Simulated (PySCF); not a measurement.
Isomers of C4H14BN. Method: PBE0-D3(BJ)/def2-SVP geometry optimisation, gas phase (PySCF). One conformer each; no zero-point energy, no entropy. No frequencies were run at this level. Point groups hold within 0.08 Å.

Question: Rank from lowest to highest electronic energy at this level (kcal/mol).
A. `[H]B([H])([H])<-N(C)(C)CC` (B(NMe2Et)H3)
B. `[BH3-:1][N@H+:2]([CH3:3])[CH2:4][CH2:5][CH3:6]` with B1–N2–C4–C5 -169°, N2–C4–C5–C6 175°

Answer: B (0.0), A (5.5).

```
                   SMILES      E (Eh)  E rel (kcal/mol)  dipole (D)  point group     A, B, C (MHz)
       [BH3-][N@H+](C)CCC  -239.99123               0.0        5.68           C1  6727, 1746, 1505
[H]B([H])([H])<-N(C)(C)CC  -239.98243               5.5        5.01           C1  4392, 2635, 2576
```

Question: How do the relative energies change in single points at PBE0/pcSseg-1 (no added dispersion term) on the same geometries?

Answer: 
```
                   SMILES  PBE0-D3(BJ)/def2-SVP (kcal/mol)  PBE0/pcSseg-1 (kcal/mol)  shift
       [BH3-][N@H+](C)CCC                              0.0                       0.0    0.0
[H]B([H])([H])<-N(C)(C)CC                              5.5                       5.4   -0.1
```

Each column counts from its own lowest isomer. The order is unchanged; the largest shift is 0.1 kcal/mol.

Question: As an exercise, what shares would exp(−E/RT) give at 2000 K from these electronic energies alone (no entropy, no degeneracies)?

Answer: RT = 3.974 kcal/mol: [BH3-][N@H+](C)CCC 80.0 %, [H]B([H])([H])<-N(C)(C)CC 20.0 %.

Wall time of the runs with 20 atoms in the input: PBE0/pcSseg-1 NMR shielding (2 runs), 22 to 65 s each; PBE0-D3(BJ)/def2-SVP geometry optimisation (2 runs), 49 s to 4.6 min each. They ran on one thread of AMD EPYC or Arm Neoverse V1. Each time covers all that its run computed. The hosts were shared, so the times are rough.
